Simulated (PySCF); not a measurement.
The aim was a calculation of C$_{4}$H$_{11}$B, singlet, at a GFN2-xTB geometry with B3LYP/6-31G, IEF-PCM(water) (PySCF).

Input for PySCF:
```python
from pyscf import gto, scf, dft, solvent

mol = gto.M(
    atom='''
B     0.22984592    0.25899083    0.43958550
C     0.11608712   -1.07803144    1.26645339
H     0.60691449   -1.90163986    0.74987599
H    -0.92713307   -1.37627262    1.36616552
H     0.53647445   -1.01739806    2.26741404
C     0.86605788    1.53977532    1.10792803
H     1.90171692    1.34488984    1.38564142
H     0.35572384    1.78831630    2.03771704
H     0.85737876    2.42607652    0.47778857
C    -0.28713302    0.34940450   -1.05358320
C    -0.85522250   -0.92334043   -1.68229623
H     0.52680534    0.71709366   -1.68714925
H    -1.05135849    1.13248352   -1.10491062
H    -1.70513314   -1.28821078   -1.11028757
H    -0.10194930   -1.70747384   -1.70821140
H    -1.18740626   -0.73966672   -2.70298311
''',
    basis='6-31g',
    verbose=4,
)

mf = dft.RKS(mol)
mf.xc = 'b3lyp'
mf.PCM()
mf.kernel()
```

Output, abridged:

```
PySCF version 2.14.0

[INPUT] verbose = 4
[INPUT] num. atoms = 16
[INPUT] num. electrons = 40
[INPUT] charge = 0
[INPUT] spin (= nelec alpha-beta = 2S) = 0
[INPUT] symmetry False subgroup None
[INPUT] Mole.unit = angstrom
[INPUT] Symbol           X                Y                Z      unit          X                Y                Z       unit  Magmom
[...]
nuclear repulsion = 167.107761748065
number of shells = 47
number of NR pGTOs = 154
number of NR cGTOs = 67
basis = 6-31g
ecp = {}

******** <class 'pyscf.dft.rks.RKS'> ********
method = RKS
initial guess = minao
damping factor = 0
level_shift factor = 0
DIIS = <class 'pyscf.scf.diis.CDIIS'>
diis_start_cycle = 1
diis_space = 8
diis_damp = 0
SCF conv_tol = 1e-09
SCF conv_tol_grad = None
SCF max_cycles = 50
direct_scf = True
direct_scf_tol = 1e-13
XC library pyscf.dft.libxc version 7.1.2
    S. Lehtola, C. Steigemann, M. J. T. Oliveira, and M. A. L. Marques,  SoftwareX 7, 1–5 (2018)
XC functionals = b3lyp
    P. J. Stephens, F. J. Devlin, C. F. Chabalowski, and M. J. Frisch,  J. Phys. Chem. 98, 11623 (1994)
radial grids:
    Treutler-Ahlrichs [JCP 102, 346 (1995); DOI:10.1063/1.469408] (M4) radial grids

becke partition: Becke, JCP 88, 2547 (1988); DOI:10.1063/1.454033
pruning grids: <function nwchem_prune>
grids dens level: 3
symmetrized grids: False
atomic radii adjust function: <function treutler_atomic_radii_adjust>
small_rho_cutoff = 0
Set gradient conv threshold to 3.16228e-05
Initial guess from minao.
tot grids = 178408
init E= -183.971707764183
[...]
cycle= 1 E= -183.78905194213  delta_E= 0.183  |g|= 0.581  |ddm|= 3.26
[...]
cycle= 2 E= -183.764807824218  delta_E= 0.0242  |g|= 0.646  |ddm|= 1.22
[...]
cycle= 3 E= -183.88118318644  delta_E= -0.116  |g|= 0.0127  |ddm|= 0.672
[...]
cycle= 4 E= -183.881204735109  delta_E= -2.15e-05  |g|= 0.0103  |ddm|= 0.0293
[...]
cycle= 5 E= -183.88123324219  delta_E= -2.85e-05  |g|= 0.000876  |ddm|= 0.0114
[...]
cycle= 6 E= -183.881233475059  delta_E= -2.33e-07  |g|= 0.000144  |ddm|= 0.00174
[...]
cycle= 7 E= -183.881233481925  delta_E= -6.87e-09  |g|= 4.57e-05  |ddm|= 0.000321
[...]
cycle= 8 E= -183.881233482546  delta_E= -6.21e-10  |g|= 1e-05  |ddm|= 6.22e-05
[...]
Extra cycle  E= -183.881233482544  delta_E= 1.93e-12  |g|= 1.07e-05  |ddm|= 1.93e-05
converged SCF energy = -183.881233482544
```

Task: Why isn't this the intended calculation, and what should change?

Result: mf.PCM() returns a new object, which wasn't kept. The run ends without an error, but with the wrong result: -183.88123 Eh against -183.88219 Eh for the correct input (0.598 kcal/mol). Mend: mf = mf.PCM().
```diff
 mf.xc = 'b3lyp'
-mf.PCM()
+mf = mf.PCM()
+mf.with_solvent.method = 'IEF-PCM'
+mf.with_solvent.eps = 78.3553
 mf.kernel()
```
